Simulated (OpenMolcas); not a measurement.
## Rn V: effect of the active space

- Program: OpenMolcas
- Method: CASSCF or its RAS form
- Basis: ANO-R2
- Scalar Hamiltonian: X2C, finite nucleus
- Spin-orbit coupling: state interaction with AMFI integrals over the reference wave functions, term energies averaged over their components

A. 2 electrons in 3 orbitals (6p); 2S+1 = 3 even, 3 roots; 2S+1 = 1 even, 6 roots; cost roughly 4 core-seconds
B. 4 electrons in 4 orbitals (6s 6p); 2S+1 = 3 even, 6 roots; 2S+1 = 1 even, 11 roots; 2S+1 = 5 odd, 1 root; 2S+1 = 3 odd, 9 roots; 2S+1 = 1 odd, 8 roots; cost of the order of 19 core-seconds
C. 4 electrons in 8 orbitals (6s 6p 7s 7p); 2S+1 = 3 even, 3 roots; 2S+1 = 1 even, 11 roots; 2S+1 = 5 odd, 1 root; 2S+1 = 3 odd, 9 roots; 2S+1 = 1 odd, 8 roots; cost roughly 25 core-seconds
D. 4 electrons in 9 orbitals (RAS2 6s 6p; RAS3 6d, at most 2 electrons); 2S+1 = 3 even, 6 roots; 2S+1 = 1 even, 12 roots; 2S+1 = 5 odd, 1 root; 2S+1 = 3 odd, 8 roots; 2S+1 = 1 odd, 8 roots; cost roughly 40 core-seconds

Energies in cm-1 above 6s2 6p2 3P0.

```json
{"Level": "6s2 6p2 3P0", "A": "0.0", "B": "0.0", "C": "0.0", "D": "0.0"}
{"Level": "6s2 6p2 3P1", "A": "27868", "B": "28680", "C": "28124", "D": "28004"}
{"Level": "6s2 6p2 3P2 [50 %]", "A": "35108", "B": "35853", "C": "35489", "D": "35042"}
{"Level": "6s2 6p2 1D2 [50 %]", "A": "68715", "B": "69164", "C": "68230", "D": "68157"}
{"Level": "6s2 6p2 1S0", "A": "86660", "B": "83702", "C": "82565", "D": "84221"}
```

Among A to D the level of the table that moves most is 6s2 6p2 1S0, by 4100 cm-1 (lowest in C, highest in A).

Spin-orbit splittings of 6p shells tend to come out small when the coupling is added on scalar orbitals. With the s shell closed, the reference lacks s² → p² mixing (holds for A). The run also gave levels led by 6s2 6p 7s, which use shells meant for correlation; these and all levels above them are left out (holds for C). The run also gave levels led by 6s 6p2 6d, 6s2 6p 6d, which use shells meant for correlation; these and all levels above them are left out (holds for D). Levels of configurations outside the active space are missing. Levels that lie high or do not pair safely by name in every column are left out.

A share in square brackets marks a mixed level and gives the weight of the term that names it, the lowest over the columns.
